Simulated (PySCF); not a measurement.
Compound: C6H15Cl3SSi2.
SMILES: `CC(C)(C)S[Si@](C)(Cl)[Si](C)(Cl)Cl`

Torsions of this conformer, `[CH3:1][C:2]([CH3:3])([CH3:4])[S:5][Si@:6]([CH3:7])([Cl:8])[Si:9]([CH3:10])([Cl:11])[Cl:12]`: C1–C2–S5–Si6 -155°, C2–S5–Si6–C7 75°, S5–Si6–Si9–C10 -31°.

The closed-shell ground state was solved at several levels (PySCF, density fitting, gas phase, non-relativistic). Geometry: PBE0-D3(BJ)/def2-SVP, one conformer, isolated molecule.

| level | basis functions | HOMO (eV) | LUMO (eV) | gap (eV) | dipole (D) |
| --- | --- | --- | --- | --- | --- |
| PBE0/pcSseg-1 | 321 | -7.27 | -0.88 | 6.39 | 4.27 |
| KT3/pcSseg-1 | 321 | -6.13 | -1.69 | 4.44 | 4.02 |

(1) Estimate the row for PBE0/def2-SVPD, a basis of 396 functions; the other rows only guide the guess.

(2) Over all these levels, which gives the widest orbital gap and which the narrowest?

(3) How far do the dipole and the HOMO energy spread over the levels?

Answers

(1) HOMO -7.20 eV, LUMO -0.93 eV, gap 6.27 eV, dipole 4.05 D.

(2) PBE0/pcSseg-1 (global hybrid, 25 % exact exchange) has the widest, 6.39 eV, and KT3/pcSseg-1 (GGA) the narrowest, 4.44 eV. The two share the basis. From the narrowest to the widest the HOMO moves by -1.14 eV and the LUMO by +0.81 eV.

(3) The dipole runs from 4.02 to 4.27 D (mean 4.11 D) and the HOMO from -7.27 to -6.13 eV.

Wall-clock times with 27 atoms in the input: KT3/pcSseg-1 NMR shielding, 75 s; PBE0/pcSseg-1 NMR shielding, 90 s; TDDFT PBE0/def2-SVPD, 2.4 min. They ran on 2 threads of Intel Xeon Platinum 8488C. Each time covers all that its run computed. The hosts were shared, so the times are rough.
